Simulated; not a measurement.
Computed with an electronic-structure code on PBE0-D4/def2-TZVP structures; ΔE is electronic, products minus reactants. CCSD(T)/CBS is the MP2 limit (def2-TZVPP, def2-QZVPP) plus CCSD(T) − MP2 in def2-TZVPP, frozen cores. DFT in def2-TZVPP. def2 core potentials past Kr. For Br, Sn outer-core shells are correlated without core-valence functions, which leaves a few kJ/mol of doubt a bond. Scalar relativity is left out up to krypton. Each species was taken in one conformer, which may not be the lowest.

Consider the substitution at a C–B bond: `COB(C)Br` + `[OH][Sn][Cl]` → `C[O][Sn][Cl]` + `COBBr`.

```json
{"species": "`COB(C)Br`", "PBE0-D4 energy (Eh)": "-2753.71090"}
{"species": "`[OH][Sn][Cl]`", "PBE0-D4 energy (Eh)": "-750.23928"}
{"species": "`C[O][Sn][Cl]`", "PBE0-D4 energy (Eh)": "-789.50416"}
{"species": "`COBBr`", "PBE0-D4 energy (Eh)": "-2714.40765"}
```

Problem. Work out ΔE.

Solution. ΔE = (-789.50416) + (-2714.40765) − (-2753.71090) − (-750.23928) = 0.03837 Eh = +100.7 kJ/mol. CCSD(T)/CBS gives +101.6 kJ/mol.

Largest T1 diagnostic among the species: 0.017.

From PBE to PBE0 (25 % exact exchange), in def2-TZVPP and without D4, ΔE moves by +3.3 kJ/mol. At CCSD(T), def2-SVP lies −21.5 kJ/mol from the extrapolated value and def2-TZVPP −3.7 kJ/mol.

Wall times of runs on species here (4 to 11 atoms): PBE0-D4/def2-TZVPP single point (4 runs), 0.75 to 5.5 s each on 2 to 4 threads; CCSD(T)/def2-QZVPP single point, 78 s on 4 threads. They ran on Arm Neoverse V2 or Intel Xeon Platinum 8259CL (where recorded). Some hosts were shared, and the program was a development build.
